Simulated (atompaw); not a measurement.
**LDA (PW92) PAW (atompaw) dataset for dysprosium, non-relativistic all-electron reference.**

Dy, PAW, made with atompaw 4.2.0.5 (LDA (PW92), non-relativistic). Core [Kr] 4d10, reference 4f10 5s2 5p6 5d0 6s1.5 6p0.5. Waves: 5s (bound): rc 2.55 bohr; 6s (bound): rc 3.00 bohr; 5p (bound): rc 2.60 bohr; 6p (bound): rc 2.90 bohr; 5d (bound, empty): rc 3.00 bohr; 5d channel at 0.15 Ry: rc 3.00 bohr; 4f (bound): rc 1.40 bohr; 4f channel at 1.95 Ry: rc 1.40 bohr. Local part: troulliermartins scheme with l = 4 at 0 Ry, radius 2.25 bohr. Core correction: smooth core density matched at 2.75 bohr. Augmentation charge: sinc compensation charge, radius 2.60 bohr; PAW radius 3.00 bohr; waves and projectors: custom rrkj gramschmidtortho.

(1) Is a potential produced?

Results:

(1) No. atompaw 4.2.0.5 stopped with "atompaw: The overlap operator has at least one negative eigenvalue!": the overlap operator built from these waves and projectors is not positive definite.

The atompaw run behind this lasted 0.42 s of wall time on one thread (processor not recorded).
